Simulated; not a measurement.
A set of 12 reactions (ligand exchange), with CCSD(T)/CBS values in kJ/mol:

```tsv
reaction	ΔE
`F[SiH2]C[SiH2]F` + H–F → `F[SiH2]F` + `C[SiH2]F`	-139.8
`B[C](=C)[AlH2]` + CH₃NH₂ → `BNC` + `C=[CH][AlH2]`	-138.5
`C[Si@H](O)O[Si@@H](O)F` + `C[SeH]` → `C[Se][SiH](O)F` + `C[SiH](O)O`	77.4
`B[SiH2]CF` + `N=C(O)Cl` → `BOC(=N)Cl` + `FC[SiH3]`	-125.3
`[NH2][GeH2][CH2][SiH3]` + NH₃ → `[NH2][GeH2][NH2]` + `C[SiH3]`	-13.8
`BS[SiH2]C` + `S[SiH2]Cl` → `C[SiH2]S[SiH2]Cl` + `BS`	-11.9
`[CH3][AlH][CH2]Br` + `OCS` → `[CH3][AlH][O]CS` + `CBr`	-166.8
`C/N=[CH]\[GeH3]` + CH₃NH₂ → `C[NH][GeH3]` + `C=NC`	-21.6
`F[SiH2][CH2][GeH3]` + `BS` → `B[S][GeH3]` + `C[SiH2]F`	-46.7
`BBO[SiH](C)F` + `[OH][Al]([OH])[F]` → `B[O][Al]([OH])[F]` + `BO[SiH](C)F`	-161.2
`F[CH](F)[AlH][SiH3]` + `[AlH2][SH]` → `[AlH2][S][AlH][SiH3]` + `FCF`	-166.2
`C#[C][SnH3]` + `N[SiH3]` → `[SiH3][NH][SnH3]` + `C#C`	10.2
```

Isolated molecules relaxed with PBE0-D4/def2-TZVP; ΔE leaves out vibrations. CCSD(T)/CBS is the MP2 limit (def2-TZVPP, def2-QZVPP) plus CCSD(T) − MP2 in def2-TZVPP, frozen cores. This one scheme is used for every species. DFT in def2-TZVPP. Elements past krypton have def2 core potentials. For Br, Ge, Se, Sn outer-core shells are correlated without core-valence functions, which leaves a few kJ/mol of doubt a bond. Scalar relativity is left out up to krypton. Each species was taken in one conformer, which may not be the lowest. Close contacts that the SMILES don't draw, and that count in the energies: S···Al 2.56 Å in `[CH3][AlH][O]CS`; Al···F 1.99 Å in `F[CH](F)[AlH][SiH3]`; H···Al 2.01 Å in `[AlH2][S][AlH][SiH3]`.

Question: Give the mean, mean absolute and largest difference (level minus CCSD(T)/CBS, kJ/mol) for: PBE-D4, PBE0-D4, ωB97X-V, ωB97M-V, B2PLYP, r2SCAN, HF/def2-TZVPP, CCSD/def2-TZVPP, CCSD(T)/def2-TZVPP, MP2/def2-QZVPP, SCS-MP2/def2-QZVPP, HF/CBS(def2), MP2/CBS(def2), CCSD/CBS(def2). (Estimate.)

Answer: the program gave:
```csv
level,mean,mean absolute,largest
PBE-D4,1.3,6.4,-15.9
PBE0-D4,0.2,5.4,-11.1
ωB97X-V,0.0,2.8,6.9
ωB97M-V,-0.6,2.5,5.4
B2PLYP,-2.1,5.8,-12.1
r2SCAN,-1.7,4.9,-11.9
HF/def2-TZVPP,-4.1,11.5,-27.5
CCSD/def2-TZVPP,0.0,3.0,8.1
CCSD(T)/def2-TZVPP,-0.1,2.3,6.1
MP2/def2-QZVPP,-2.6,3.1,-8.6
SCS-MP2/def2-QZVPP,-2.5,3.7,-7.4
HF/CBS(def2),-4.3,12.4,-29.8
MP2/CBS(def2),-2.5,3.0,-9.7
CCSD/CBS(def2),0.1,1.4,-3.4
```

The largest T1 diagnostic in the set is 0.015, for `BS` (customary mark 0.02).

CCSD(T)/CBS is a level of theory with its own doubt, and the functionals carry their triple-zeta basis error, so these figures describe this set and don't rank the functionals.

Wall times of runs on species here (2 to 14 atoms): PBE-D4/def2-TZVPP single point (45 runs), 0.2 to 8.5 s each on 2 to 4 threads, plus one NVIDIA H100 GPU for one of the runs; B97M-V/def2-TZVPP single point (37 runs), 0.45 to 20 s each on 2 to 4 threads; MP2/def2-QZVPP single point (35 runs), 4.6 to 48 s each on 2 to 4 threads, plus one NVIDIA H100 GPU for one of the runs; PBE0-D4/def2-TZVP vibrational analysis (37 runs), 1.2 s to 4.4 min each on 2 to 4 threads. They ran on various AMD EPYC, Arm Neoverse and Intel Xeon processors (where recorded). Some hosts and some GPUs were shared with other jobs. The program was a development build.
